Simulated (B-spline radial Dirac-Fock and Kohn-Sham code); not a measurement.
## X-ray scattering factor of Tb³²⁺

System: the Tb³²⁺ ion, [Ar] 3d10 4s2 4p3.

Calculated with a radial B-spline solver, using Dirac-Fock orbitals of the configuration average with a finite nucleus. f₀ is the Fourier transform of the spherical electron density, S the Waller-Hartree incoherent function, and s = sin θ/λ. The electron scattering factor follows from the Mott-Bethe formula f_e = 0.023934 Å⁻¹·(Z − f₀)/s².

| s (Å⁻¹) | f₀ | S | f_e (Å) |
| --- | --- | --- | --- |
| 0 | 33.000 | 0.000 | – |
| 0.04 | 32.971 | 0.031 | 479.113 |
| 0.05 | 32.955 | 0.048 | 306.788 |
| 0.06 | 32.935 | 0.069 | 213.179 |
| 0.07 | 32.912 | 0.093 | 156.736 |
| 0.09 | 32.854 | 0.154 | 94.986 |
| 0.11 | 32.782 | 0.229 | 63.727 |
| 0.13 | 32.697 | 0.318 | 45.748 |
| 0.16 | 32.543 | 0.477 | 30.345 |
| 0.2 | 32.291 | 0.735 | 19.571 |
| 0.25 | 31.906 | 1.124 | 12.673 |
| 0.31 | 31.348 | 1.674 | 8.381 |
| 0.38 | 30.581 | 2.406 | 5.705 |
| 0.46 | 29.577 | 3.324 | 4.007 |
| 0.57 | 28.035 | 4.654 | 2.723 |
| 0.7 | 26.081 | 6.225 | 1.901 |
| 0.87 | 23.504 | 8.159 | 1.312 |
| 1.07 | 20.672 | 10.206 | 0.927 |
| 1.31 | 17.725 | 12.379 | 0.659 |
| 1.62 | 14.605 | 14.827 | 0.460 |
| 1.99 | 11.628 | 17.332 | 0.323 |
| 2.46 | 8.774 | 20.003 | 0.222 |
| 3.03 | 6.597 | 22.604 | 0.152 |

f₀ starts at the number of electrons, 33, and has fallen to half at s ≈ 1.43 Å⁻¹. The sum of ⟨r²⟩ over the electrons is 2.457 bohr². For an ion f_e diverges as s goes to zero, because of the net charge.
